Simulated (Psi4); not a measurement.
H3O4P, charge -1, doublet, at a GFN2-xTB geometry (a state made from the parent by changing its charge; the spin is typed, not shown lowest) (a gas-phase anion, which may not be bound at this level); PBE/6-31G* (Psi4).

A correct input:

Here is a job for Psi4.
```
memory 2 GB

molecule mol {
-1 2
O 
P  1 1.794299
O  2 1.493171 1 102.005765
O  2 1.948993 3 101.016678 1 -171.428378
O  2 1.647371 3 111.978023 1 95.969588
H  1 0.953805 2 100.730800 3 -9.059514
H  4 0.953398 2 101.728819 3 40.817132
H  5 0.955028 2 102.087845 3 96.014984
}

set {
  basis 6-31g*
  reference uks
}

energy('pbe')
print_variables()
```

It converges to -643.59939 Eh.

Edit:
```diff
 set {
-  basis 6-31g*
+  basis 6-31*
   reference uks
```

Problem. What does the program do after this edit?

Solution. The basis name is misspelt as 6-31*. The program stops before any SCF cycle: `psi4.driver.qcdb.exceptions.BasisSetNotFound: BasisSet::construct: Unable to find a basis set for atom 1 for key BASIS among:`.

Edit:
```diff
 H  1 0.953805 2 100.730800 3 -9.059514
-H  4 0.953398 2 101.728819 3 40.817132
+H  4 101.728819 2 0.953398 3 40.817132
 H  5 0.955028 2 102.087845 3 96.014984
```

Problem. What does the program do after this edit?

Solution. Distance and angle are swapped in row 7. The run stops with an error: `Exception: ADIIS minimization failed. File a bug, and include your entire input and output files.`.

Edit:
```diff
 H  1 0.953805 2 100.730800 3 -9.059514
-H  4 0.953398 2 101.728819 3 40.817132
+H  4 0.953398 4 101.728819 3 40.817132
 H  5 0.955028 2 102.087845 3 96.014984
```

Problem. Predict the outcome of the edited job.

Solution. Row 7 names one atom for both the bond and the angle. The program stops before any SCF cycle: `Fatal Error: Atom used multiple times on line`.

Edit:
```diff
-energy('pbe')
+Energy('pbe')
 print_variables()
```

Problem. What does the program do after this edit?

Solution. The driver's name is misspelt. The program stops before any SCF cycle: `NameError: name 'Energy' is not defined`.
